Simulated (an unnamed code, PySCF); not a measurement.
Gas-phase reaction 2 R1 + R2 + 2 R3 → 4 P1 + P2, each structure at its B3LYP-D3(BJ)/def2-SVP stationary point, reached from a drawn start (curvature not checked).
R1: CH4 (SMILES C), charge 0, multiplicity 1.
P1: H2 (SMILES [H][H]), charge 0, multiplicity 1.
R2: NH3 (SMILES N), charge 0, multiplicity 1.
R3: SiH4 (SMILES [SiH4]), charge 0, multiplicity 1.
P2, C2H11NSi2 (SMILES C[SiH](C)N[SiH3]) (charge 0, multiplicity 1):
```xyz
16

Si    -0.608    -0.403    -0.531
N      1.002    -0.797     0.041
Si     2.371     0.247     0.309
C     -0.743     1.471    -0.600
C     -1.908    -1.138     0.614
H     -0.833    -0.964    -1.902
H      1.203    -1.788     0.154
H      2.863     0.912    -0.937
H      2.055     1.336     1.281
H      3.474    -0.592     0.862
H     -0.617     1.917     0.400
H      0.015     1.910    -1.269
H     -1.734     1.768    -0.981
H     -1.804    -2.234     0.684
H     -1.813    -0.724     1.630
H     -2.925    -0.924     0.245
```

P less R. No zero-point or thermal terms. One arrangement of each flexible species, with no search for the lowest.

Run with the unnamed code; PySCF for the D3/D4 terms. All values are computed, each at the level named.

**Question.** One of these levels gives -15.2 kJ/mol for the reaction energy. Name it.
(A) HF/cc-pV(Q+d)Z
(B) r2SCAN-D3(BJ)/def2-TZVPP
(C) B3LYP/def2-TZVPP
(D) r2SCAN/def2-TZVPP

**Answer.** B, r2SCAN-D3(BJ)/def2-TZVPP. The others give 61.3 (HF/cc-pV(Q+d)Z), -8.2 (r2SCAN/def2-TZVPP), 33.7 (B3LYP/def2-TZVPP)
